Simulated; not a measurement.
`FB(Cl)O[SiH3]` + `CCl` → `FB(Cl)CCl` + silanol  (formal exchange of groups at a B–O bond)

Computed with an electronic-structure code on PBE0-D4/def2-TZVP structures; ΔE is electronic, products minus reactants. CCSD(T)/CBS adds triple-zeta CCSD(T) − MP2 to the extrapolated MP2 energy (def2 sets, frozen cores). This one scheme is used for every species. DFT in def2-TZVPP. One conformer a species, not always the lowest.

```tsv
species	r2SCANh-D4 energy (Eh)
`FB(Cl)O[SiH3]`	-951.55569
`CCl`	-500.07775
`FB(Cl)CCl`	-1084.45604
`O[SiH3]`	-367.12573
```

(1) Work out ΔE.

Largest T1 diagnostic among the species: 0.012.

Results:

(1) ΔE = (-1084.45604) + (-367.12573) − (-951.55569) − (-500.07775) = 0.05167 Eh = +135.7 kJ/mol. CCSD(T)/CBS gives +133.2 kJ/mol.

Leaving LDA and LC-ωPBE aside and taking each functional with its dispersion term where it has one, the values, not all of them listed here, spread over 21.1 kJ/mol, from revPBE-D4 to BHLYP-D4. From BLYP to BHLYP (50 % exact exchange), in def2-TZVPP and without D4, ΔE moves by +10.7 kJ/mol.

Wall-clock times of runs on species here (5 to 8 atoms): revPBE-D4/def2-TZVPP single point (4 runs), 0.8 to 3.7 s each; PBE0-D4/def2-TZVP vibrational analysis (4 runs), 16 s to 3.7 min each. They ran on 2 threads of Arm Neoverse V1 (where recorded). Some hosts were shared, so the times are rough. The program was a development build.
